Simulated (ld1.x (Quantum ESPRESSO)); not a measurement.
## Scattering properties, TM potential for thulium

ld1.x (Quantum ESPRESSO) 7.5 input, shortened:

```
&input
   title='Tm', zed=69., rel=2, dft='REVPBE', iswitch=3,
   config='[Xe] 4f13 5d0 6s2 6p0', rel_dist='average'
 /
 &inputp
   pseudotype=2, tm=.true., lloc=-1, rcloc=2.60,
   nlcc=.false.
 /
4
6S  1  0   2.00   0.00  3.70  3.70  0.0
5P  2  1   6.00   0.00  2.50  2.50  0.0
5D  3  2   0.00   0.00  3.40  3.40  0.0
4F  4  3  13.00   0.00  1.15  1.15  0.0
 &test
   configts(1)='4f13 5p6 5d0 6s2 6p0'
 /
```

Open shells are filled in proportion to 2j + 1 (rel_dist='average').

The phase is arctan(r·u′/u) with u = r·R(r), unwrapped; energies in Ry, scanned from -4 to 5 Ry. A pole is an energy at which the radial function vanishes at the test radius. The pseudo phase is shifted by a multiple of π to meet the all-electron one at the reference energy, and phase errors are pseudo minus all-electron; the curves can meet again beyond the range given. Levels narrower than the energy grid can be missing from the lists of poles. n/a: not evaluated, since a narrow level or a reset projector energy made the automatic matching unsafe.

Problem. For each channel, where are the poles, and over which energies does the pseudopotential scatter like the atom?

Solution.

```json
{"channel": "s", "radius (bohr)": "3.99", "reference energy (Ry)": "-0.28", "poles, all-electron": "0.42, 4.02", "poles, pseudo": "-0.61, 0.43, 3.53", "unbroken range about the reference energy with phases within 0.05 rad": "-0.5 to 1.8", "phase error 1 Ry above the reference energy (rad)": "+0.006"}
{"channel": "p1/2", "radius (bohr)": "3.99", "reference energy (Ry)": "-2.28", "poles, all-electron": "-2.26, 1.04, 4.82", "poles, pseudo": "-2.26, 1.05, 4.80", "unbroken range about the reference energy with phases within 0.05 rad": "below 2.5", "phase error 1 Ry above the reference energy (rad)": "+0.000"}
{"channel": "p3/2", "radius (bohr)": "3.99", "reference energy (Ry)": "-1.86", "poles, all-electron": "-1.84, 1.23", "poles, pseudo": "-1.84, 1.22, 4.97", "unbroken range about the reference energy with phases within 0.05 rad": "below 2.6", "phase error 1 Ry above the reference energy (rad)": "-0.000"}
{"channel": "d3/2", "radius (bohr)": "3.99", "reference energy (Ry)": "-0.06", "poles, all-electron": "0.19, 2.61", "poles, pseudo": "0.19, 2.75", "unbroken range about the reference energy with phases within 0.05 rad": "below 0.9", "phase error 1 Ry above the reference energy (rad)": "+0.048"}
{"channel": "d5/2", "radius (bohr)": "3.99", "reference energy (Ry)": "-0.05", "poles, all-electron": "0.23, 2.67", "poles, pseudo": "0.23, 2.80", "unbroken range about the reference energy with phases within 0.05 rad": "below 1.0", "phase error 1 Ry above the reference energy (rad)": "+0.038"}
{"channel": "f5/2", "radius (bohr)": "3.99", "reference energy (Ry)": "-0.27", "poles, all-electron": "1.96, 4.96", "poles, pseudo": "2.09", "unbroken range about the reference energy with phases within 0.05 rad": "below 0.7", "phase error 1 Ry above the reference energy (rad)": "+0.045"}
{"channel": "f7/2", "radius (bohr)": "3.99", "reference energy (Ry)": "-0.19", "poles, all-electron": "1.98, 4.98", "poles, pseudo": "2.10", "unbroken range about the reference energy with phases within 0.05 rad": "n/a", "phase error 1 Ry above the reference energy (rad)": "n/a"}
```

Note: ghost state, extra bound levels that the all-electron valence spectrum of the same l lacks: s at -8.4 eV. A true bound ghost makes a file unfit for plane-wave use.

Phases in the f7/2 channel:

| E (Ry) | all-electron | pseudo |
| --- | --- | --- |
| -4.00 | 1.451 | 1.451 |
| -3.76 | 1.448 | 1.448 |
| -3.52 | 1.444 | 1.444 |
| -3.28 | 1.440 | 1.440 |
| -3.04 | 1.436 | 1.436 |
| -2.80 | 1.431 | 1.431 |
| -2.56 | 1.425 | 1.425 |
| -2.32 | 1.419 | 1.419 |
| -2.08 | 1.412 | 1.412 |
| -1.84 | 1.404 | 1.404 |
| -1.60 | 1.395 | 1.395 |
| -1.36 | 1.384 | 1.384 |
| -1.12 | 1.370 | 1.370 |
| -0.88 | 1.353 | 1.353 |
| -0.64 | 1.331 | 1.331 |
| -0.40 | 1.299 | 1.299 |
| -0.16 | -1.801 | -1.800 |
| 0.08 | -1.921 | -1.919 |
| 0.32 | -2.023 | -2.018 |
| 0.56 | -2.231 | -2.216 |
| 0.80 | -2.813 | -2.745 |
| 1.04 | -3.882 | -3.790 |
| 1.28 | -4.367 | -4.321 |
| 1.52 | -4.552 | -4.521 |
| 1.76 | -4.651 | -4.624 |
| 2.00 | -4.719 | -4.691 |
| 2.24 | -4.777 | -4.742 |
| 2.48 | -4.840 | -4.791 |
| 2.72 | -4.927 | -4.845 |
| 2.96 | -5.098 | -4.918 |
| 3.20 | -5.688 | -5.048 |
| 3.44 | -7.107 | -5.388 |
| 3.68 | -7.536 | -6.574 |
| 3.92 | -7.673 | -7.374 |
| 4.16 | -7.742 | -7.595 |
| 4.40 | -7.786 | -7.690 |
| 4.64 | -7.818 | -7.744 |
| 4.88 | -7.844 | -7.781 |

The calculation behind this took 4.8 s on one thread (processor not recorded).
